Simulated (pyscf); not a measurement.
Thermochemistry of product channels of H₂Si=SiH–SiH₃ on the singlet surface, in kJ/mol, from CCSD(T)/def2-TZVPP + ΔMP2(QZVPP) energies (ideal gas, 1 atm, RRHO with modes under 100 cm⁻¹ raised to 100, one conformer, R ln 2 for chiral ones without a mode under 150 cm⁻¹). Optimised with ωB97X-D3(BJ)/def2-SVP in PySCF. Correlated levels are frozen-core, on RHF or UHF. ΔMP2 is the change of the MP2 total energy from the triple- to the quadruple-zeta basis.

```json
[
 {"products": "cyclic H₆Si₃ (SMILES [SiH2]1[SiH2][SiH2]1)", "ΔE": "-41.8", "ΔH(298 K)": "-43.1", "ΔG(900 K)": "-13.1", "ΔG(1200 K)": "-3.4"},
 {"products": ":HSi–SiH₂–SiH₃ [singlet]", "ΔE": "+11.6", "ΔH(298 K)": "+11.3", "ΔG(900 K)": "+30.1", "ΔG(1200 K)": "+36.8"}
]
```

The silylene's minimum here is not an open chain: one H of its SiH₃ group bridges to the divalent Si, and its energies are those of this bridged form. These are energies of the channels, which say nothing of barriers. The CCSD(T) − MP2 part came from the unnamed code, without density fitting, on the same reference.
